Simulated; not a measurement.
Consider the redistribution: `C[N](C)[Zn][OH]` + `C[CH2][Ge][OH]` → `C[CH2][Zn][OH]` + `C[N](C)[Ge][OH]`.

Computed with an electronic-structure code on PBE0-D4/def2-TZVP structures; ΔE is electronic, products minus reactants. CCSD(T)/CBS is the MP2 limit (def2-TZVPP, def2-QZVPP) plus CCSD(T) − MP2 in def2-TZVPP, frozen cores. Functionals use def2-TZVPP. For Ge outer-core shells are correlated without core-valence functions, which leaves a few kJ/mol of doubt a bond. Scalar relativity is left out up to krypton. Each species was taken in one conformer, which may not be the lowest.

`C[N](C)[Zn][OH]`:

```xyz
12

C     0.719    1.325    0.167
N    -0.046    0.140   -0.108
C    -1.461    0.389   -0.123
Zn    0.673   -1.507   -0.195
O     1.392   -3.108   -0.437
H     1.793    1.121    0.161
H     0.533    2.107   -0.587
H     0.473    1.764    1.148
H    -1.828    0.776    0.843
H    -2.026   -0.519   -0.346
H    -1.730    1.135   -0.887
H     1.508   -3.623    0.363
```

`C[CH2][Ge][OH]`:

Z-matrix (Å, degrees):
```
C
C 1 1.519
H 1 1.095 2 111.8
H 1 1.094 2 112.3 3 119.7
H 1 1.095 2 111.7 3 -120.7
Ge 2 2.014 1 118.5 3 60.4
H 2 1.099 1 111.0 3 -61.7
H 2 1.099 1 111.0 3 -177.6
O 6 1.789 2 99.7 1 -0.3
H 9 0.963 6 114.7 2 -0.0
```

`C[CH2][Zn][OH]`:

Cartesian coordinates in Å:
```
C 0.798 -0.728 1.037
C 0.768 0.316 -0.078
Zn -0.923 0.494 -0.998
O -2.425 0.613 -1.950
H 0.567 -1.730 0.666
H 1.785 -0.780 1.509
H 0.077 -0.505 1.827
H 1.033 1.302 0.317
H 1.524 0.085 -0.835
H -3.204 0.933 -1.494
```

`C[N](C)[Ge][OH]`:

Cartesian coordinates in Å:
```
C 0.936 -0.425 -0.428
N -0.253 0.171 0.116
C -0.066 1.553 0.484
Ge -1.917 -0.567 0.398
O -1.669 -2.257 -0.145
H 1.753 -0.439 0.305
H 0.764 -1.455 -0.748
H 1.292 0.130 -1.307
H -0.994 1.967 0.889
H 0.228 2.165 -0.380
H 0.714 1.666 1.250
H -0.788 -2.509 -0.434
```

```tsv
level	ΔE (kcal/mol)
r2SCAN0-D4	-17.8
r2SCAN	-18.5
```

Q: What does CCSD(T)/CBS give? (Best estimate.)

A: Computed: -17.3 kcal/mol. The listed levels differ from it by -0.5, -1.2 kcal/mol.

Largest T1 diagnostic among the species: 0.016.

In def2-TZVPP, CCSD(T) changes the Hartree–Fock value by −1.8 kcal/mol (the triples alone add −0.7 kcal/mol) and MP2 by −3.0 kcal/mol. From BLYP to BHLYP (50 % exact exchange), in def2-TZVPP and without D4, ΔE moves by +1.5 kcal/mol.

CCSD(T)/CBS has its own doubt, a few kJ/mol and more with outer-core shells, so smaller differences from it don't rank the levels.

Wall times of runs on species here (10 to 12 atoms): PBE0-D4/def2-TZVPP single point (4 runs), 1.4 to 4.4 s each; r2SCAN0-D4/def2-TZVPP single point (4 runs), 2.1 to 7 s each; MP2/def2-QZVPP single point (2 runs), 12 to 28 s each; PBE0-D4/def2-TZVP relaxation (4 runs), 12 s to 1.7 min each; CCSD(T)/def2-TZVPP single point (2 runs), 29 s to 4.7 min each; PBE0-D4/def2-TZVP vibrational analysis (4 runs), 66 s to 3.8 min each. They ran on 4 threads of various Arm Neoverse and Intel Xeon processors. The hosts were shared with other jobs. The program was a development build.
